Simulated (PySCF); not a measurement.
# Continuum solvent and chemical shifts

Atoms are numbered as in `[CH3:1][C@@:2]12[C@@H:3]3[C@H:4]4[C@@H:5]5[C@@H:6]([C@H:7]1[C@:8]35[Cl:9])[C@@:10]24[C:11]#[N:12]`. Each H is labelled by its parent atom.

GIAO PBE0/pcSseg-1 in PySCF 2.14.0 with density-fitted response routines on one PBE0-D3(BJ)/def2-SVP conformer, non-relativistic, equivalent nuclei averaged. Solvents enter as an IEF-PCM continuum (chloroform with ε = 4.7, dichloromethane with ε = 8.9) around the gas-phase geometry. Shifts are referred to TMS computed in the same medium.

In chloroform, δ in ppm: C11 127.0, C8 72.5, C3/C7 58.9, C5 57.5, C2 55.1, C4/C6 44.6, C10 40.9, C1 18.1, H(C5) 4.06, H(C4)/H(C6) 3.99, H(C3)/H(C7) 3.69, H(C1) 1.45. Dipole moment 2.85 D.

Question: How does each δ change in the more polar medium?

Answer: 
| atoms | environment | Δδ, dichloromethane |
| --- | --- | --- |
| C11 | nitrile carbon | +1.0 |
| C8 | fully substituted sp3 carbon bonded to Cl | +0.1 |
| C3/C7 | sp3 CH in a ring | +0.3 |
| C5 | sp3 CH in a ring | +0.3 |
| C2 | quaternary sp3 carbon in a ring | +0.3 |
| C4/C6 | sp3 CH in a ring | +0.2 |
| C10 | quaternary sp3 carbon α to a nitrile | 0.0 |
| C1 | methyl carbon | +0.1 |
| H(C5) | hydrogen on an sp3 CH in a ring | +0.03 |
| H(C4)/H(C6) | hydrogen on an sp3 CH in a ring | +0.04 |
| H(C3)/H(C7) | hydrogen on an sp3 CH in a ring | +0.04 |
| H(C1) | hydrogen on a methyl carbon | +0.01 |

Changes are relative to chloroform. The dipole moment becomes 2.94 D in dichloromethane.

Question: Which nuclei move most (in ppm), and what does the model miss?

Answer: C11 (nitrile carbon, +1.0 ppm) in dichloromethane. A continuum only polarises the solute; specific hydrogen bonds, the anisotropy of aromatic solvents and changes of geometry or conformer are outside it.

Timing: of two timed runs behind this (PBE0/pcSseg-1 NMR shielding; inputs of 20 atoms), the shorter took 2.2 min of wall time and the longer 2.6 min, on one thread (processor not recorded).
